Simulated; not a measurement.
Lv I, 116 electrons, occupied as [Rn] 5f14 6d10 7p4 6f2 (a chosen configuration; the ground configuration is not known). All-electron calculation, Dirac Kohn-Sham, exchange-only LDA, spin-unpolarised, spherical densities, finite nucleus; open shells fill j = l - 1/2 first; Fermi nuclear charge, rms radius 6.12 fm (estimated from 0.836 A^(1/3) + 0.57 fm). Program: a radial shooting solver on a logarithmic mesh with Libxc functionals.

Spin-orbit splittings of the eigenvalues, e(l+1/2) - e(l-1/2), with zeta = 2 splitting/(2l+1) and mean radii in bohr:

shell,occ.,splitting (eV),zeta (eV),<r> j=l-1/2,<r> j=l+1/2
2p,6,13300,8869,0.02865,0.04281
3p,6,3237,2158,0.09196,0.1172
3d,10,526.3,210.5,0.09965,0.1063
4p,6,933.4,622.3,0.2097,0.2554
4d,10,144.4,57.75,0.2463,0.2581
4f,14,42.99,12.28,0.2369,0.2424
5p,6,275.5,183.7,0.4268,0.5148
5d,10,37.90,15.16,0.5397,0.5649
5f,14,8.544,2.441,0.6348,0.6497
6p,6,63.09,42.06,0.8897,1.105
6d,10,5.768,2.307,1.343,1.429
6f,2,0.01348,0.003852,10.44,10.86
7p,4,8.427,5.618,2.181,2.842

The calculation behind this took 0.26 s of wall time on one thread (processor not recorded).
